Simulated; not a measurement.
Reactions of C₂H₉BOSSi (`CCB(S)O[SiH3]`).

Gas-phase electronic energies from the program, PBE0-D4/def2-TZVP geometries. CCSD(T)/CBS is the MP2 limit (def2-TZVPP, def2-QZVPP) plus CCSD(T) − MP2 in def2-TZVPP, frozen cores. This one scheme is used for every species. For Br outer-core shells are correlated without core-valence functions, which leaves a few kJ/mol of doubt a bond. Scalar relativity is left out up to krypton. One conformer a species, not always the lowest.

Problem. Order these by ΔE at CCSD(T)/CBS, lowest first. (An estimate is asked.)
A. `CCB(S)O[SiH3]` + NH₃ → `NB(S)O[SiH3]` + `CC`
B. `CCB(S)O[SiH3]` → `CCB(O)S` + `[SiH2]`
C. `CCB(S)O[SiH3]` + H₂ → `CCBO[SiH3]` + H₂S
D. `CCB(S)O[SiH3]` + `COC(=O)OC` → `COB(S)O[SiH3]` + `CCC(=O)OC`
E. `CCB(S)O[SiH3]` + H–F → `CCB(F)S` + `O[SiH3]`
F. `CCB(S)O[SiH3]` + H₂ → `CCBS` + `O[SiH3]`
G. `CCB(S)O[SiH3]` + `C[SiH2]Br` → `[SiH3]C[SiH2]Br` + `CCB(O)S`
H. `CCB(S)O[SiH3]` + `C[SiH2]O` → `CO[SiH2]C` + `CB(S)O[SiH3]`

Solution. D (-105.4 kJ/mol), A (-95.9 kJ/mol), E (-5.7 kJ/mol), H (+48.7 kJ/mol), C (+57.7 kJ/mol), G (+83.3 kJ/mol), F (+102.5 kJ/mol), B (+322.2 kJ/mol).

Largest T1 diagnostic: 0.014, for `[SiH2]`.

Wall-clock times of runs on species here: PBE0-D4/def2-TZVP vibrational analysis (18 runs), 0.15 s to 4.3 min each. They ran on 2 to 4 threads of various AMD EPYC and Arm Neoverse processors (where recorded), plus one NVIDIA H100 GPU for 2 of the runs. Some shared hosts and GPUs; development build.
